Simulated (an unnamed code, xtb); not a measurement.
**C3H5BrClF: which of two isomers lies lower**

Structure X: `FC[C@H](Br)CCl`, a singlet. Structure Y: `C[C@](F)(Br)CCl`, a singlet. Both are isolated molecules in the gas phase, relaxed with r2SCAN-D4/def2-SVP, each in the lowest conformer that the search found.

Runs give these differences E(Y) − E(X): GFN2-xTB −12.6 kJ/mol; HF/STO-3G −21.0 kJ/mol (at GFN2-xTB geometries); r2SCAN-D4/def2-SVP//GFN2-xTB −23.9 kJ/mol.

Q: Estimate E(Y) − E(X) at the level CCSD(T)/def2-SVP + ΔMP2/def2-TZVPP.

A: Calculated at CCSD(T)/def2-SVP + ΔMP2/def2-TZVPP: E(Y) − E(X) = −14.7 kJ/mol, so structure Y lies lower.

The same difference at several levels:

| level | geometry | E(Y) − E(X) (kJ/mol) | departure from the last row (kJ/mol) | job, with rough time for the two |
| --- | --- | --- | --- | --- |
| GFN2-xTB | GFN2-xTB | −12.6 | +2.1 | optimisation |
| HF/STO-3G | GFN2-xTB | −21.0 | −6.3 | single point, 0.4 s |
| r2SCAN-D4/def2-SVP//GFN2-xTB | GFN2-xTB | −23.9 | −9.2 | single point, 3.4 s |
| r2SCAN-D4/def2-SVP | r2SCAN-D4/def2-SVP | −23.8 | −9.1 | optimisation, 25 s |
| HF/def2-SVP | r2SCAN-D4/def2-SVP | −5.3 | +9.4 | part of the CCSD(T) run |
| MP2/def2-SVP | r2SCAN-D4/def2-SVP | −17.5 | −2.8 | part of the CCSD(T) run |
| CCSD(T)/def2-SVP | r2SCAN-D4/def2-SVP | −16.1 | −1.4 | single point |
| CCSD(T)/def2-SVP + ΔMP2/def2-TZVPP | r2SCAN-D4/def2-SVP | −14.7 |  | single point, 50 s |

As drawn, both hold the same kinds of bond in the same numbers. Structure X has 0 methyl groups, Y 1.

The levels shown agree on the order. The largest departure from CCSD(T)/def2-SVP + ΔMP2/def2-TZVPP is that of HF/def2-SVP, 9.4 kJ/mol. The last row adds to CCSD(T) the change of the MP2 difference between the two basis sets, here +1.4 kJ/mol.

With thermal terms from frequencies at re-optimised GFN2-xTB minima (ideal gas, soft modes damped towards free rotors, one conformer each, 298.15 K, 1 atm): the zero-point term adds −2.5 kJ/mol; ΔH is −16.6 and ΔG −16.0 kJ/mol.

The correlated steps freeze 18 core orbitals; the filled d shell of Br is correlated, in a basis made for valence electrons. Programs: unnamed code, xtb 6.7.1; the last row on 4 threads of Arm Neoverse V1 on a shared host.
